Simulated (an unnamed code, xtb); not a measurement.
# Relative energy of two isomers of C6H9FS

We compare a, `CCC1=C(F)SCC1`, a singlet, with b, `C[C@]1(CF)C=CSC1`, a singlet. Both are isolated molecules in the gas phase, relaxed with B3LYP-D3(BJ)/def2-SVP; each stands in its lowest conformer found.

Q: Estimate E(b) − E(a) at the level CCSD(T)/def2-SVP + ΔMP2/def2-TZVPP.

A: Calculated at CCSD(T)/def2-SVP + ΔMP2/def2-TZVPP: E(b) − E(a) = −17.0 kJ/mol, so structure b lies lower.

How the difference moves with the method:

```
                             level               geometry  E(b) − E(a) (kJ/mol)  departure from the last row (kJ/mol)  job, with rough time for the two
                          GFN2-xTB               GFN2-xTB                    +1.3                                 +18.3                      optimisation
                         HF/STO-3G               GFN2-xTB                   +44.8                                 +61.7              single point, 0.54 s
                r2SCAN-D4/def2-SVP               GFN2-xTB                    +0.3                                 +17.3               single point, 5.4 s
             B3LYP-D3(BJ)/def2-SVP  B3LYP-D3(BJ)/def2-SVP                    −3.1                                 +13.9                optimisation, 59 s
                       HF/def2-SVP  B3LYP-D3(BJ)/def2-SVP                    −9.9                                  +7.1           part of the CCSD(T) run
                      MP2/def2-SVP  B3LYP-D3(BJ)/def2-SVP                   −13.8                                  +3.2           part of the CCSD(T) run
                  CCSD(T)/def2-SVP  B3LYP-D3(BJ)/def2-SVP                   −13.5                                  +3.5                      single point
CCSD(T)/def2-SVP + ΔMP2/def2-TZVPP  B3LYP-D3(BJ)/def2-SVP                   −17.0                                                   single point, 2.5 min
```

As drawn, both hold the same kinds of bond in the same numbers.

HF/STO-3G puts the two in the other order. GFN2-xTB, r2SCAN-D4/def2-SVP find them nearly level. The largest departure from CCSD(T)/def2-SVP + ΔMP2/def2-TZVPP is that of HF/STO-3G, 61.7 kJ/mol. The last row adds to CCSD(T) the change of the MP2 difference between the two basis sets, here −3.5 kJ/mol.

With thermal terms from frequencies at re-optimised GFN2-xTB minima (ideal gas, soft modes damped towards free rotors, one conformer each, 298.15 K, 1 atm): on the last row, ΔE + ΔZPE = −18.9, ΔH = −19.8, ΔG = −17.3 kJ/mol.

The correlated steps freeze 12 core orbitals. Mirror images aren't counted in ΔG. Programs: unnamed code, xtb 6.7.1; the last row on 4 threads of Arm Neoverse V1 on a shared host.

Wall-clock times with 17 atoms in the input: unnamed code (10 runs), 0.26 to 61 s each. They ran on 4 threads of Arm Neoverse V1. The times give a sense of scale. The machines were shared with other jobs. The unnamed code was a development build.
